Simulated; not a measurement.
Values are calculated unless marked as measured or tabulated.
Ionisation ladder of zinc, from Zn I to Zn X. Each ion is in the ground configuration listed by NIST, and IE = E(next ion) - E(this ion). Code: a radial shooting solver on a logarithmic mesh with Libxc functionals. Model: Dirac Kohn-Sham, PBEsol, spin-unpolarised, spherical densities, finite nucleus; open shells fill j = l - 1/2 first; Fermi nuclear charge, rms radius 3.9283 fm.

| species | configuration | E (hartree) | IE, Delta-SCF (eV) | -e(HOMO) (eV) | HOMO | <r> HOMO (bohr) | IE, NIST (eV) | kind | error (eV) |
|---|---|---|---|---|---|---|---|---|---|
| Zn I | [Ar] 3d10 4s2 | -1794.65734 | 9.900 | 5.998 | 4s1/2 | 2.64 | 9.394 | exp. | +0.506 |
| Zn II | [Ar] 3d10 4s1 | -1794.29351 | 18.349 | 13.984 | 4s1/2 | 2.39 | 17.964 | exp. | +0.385 |
| Zn III | [Ar] 3d10 | -1793.61919 | 40.351 | 30.688 | 3d5/2 | 0.882 | 39.723 | exp. | +0.627 |
| Zn IV | [Ar] 3d9 | -1792.13632 | 61.595 | 50.513 | 3d5/2 | 0.822 | 59.57 | exp. | +2.022 |
| Zn V | [Ar] 3d8 | -1789.87276 | 85.419 | 73.104 | 3d5/2 | 0.774 | 83 | semi-emp. | +2.819 |
| Zn VI | [Ar] 3d7 | -1786.73368 | 111.54 | 98.114 | 3d5/2 | 0.736 | 108 | semi-emp. | +3.5 |
| Zn VII | [Ar] 3d6 | -1782.63474 | 139.76 | 125.31 | 3d5/2 | 0.703 | 134 | semi-emp. | +5.9 |
| Zn VIII | [Ar] 3d5 | -1777.49870 | 169.94 | 154.53 | 3d5/2 | 0.675 | 174 | semi-emp. | -4.0 |
| Zn IX | [Ar] 3d4 | -1771.25337 | 202.62 | 186.25 | 3d3/2 | 0.647 | 203 | semi-emp. | -0.4 |
| Zn X | [Ar] 3d3 | -1763.80730 | 236.53 | 219.28 | 3d3/2 | 0.625 | 238 | theory | -1.5 |

Reference values: NIST Atomic Spectra Database (exp. = measured, semi-emp. = semi-empirical, theory = theoretical value adopted there). Errors are taken from the NIST values before rounding. The ionisation energy per charge of the ion left behind rises most, in proportion, at Zn III ([Ar] 3d10), from 9.175 to 13.450 eV. Against the entries that are not theoretical the mean signed error is +2.3 % and the largest +5.4 %. Spin polarisation and multiplet splitting are left out, so open shells lie too high by an amount that depends on their filling.

Beside tabulated values, note that spin-unpolarised runs miss the spin-polarisation part of the exchange energy of open shells.

Run times: 11 timed runs behind this took 0.07 to 3.6 s of wall time each (median 0.08 s), on one thread (processor not recorded).
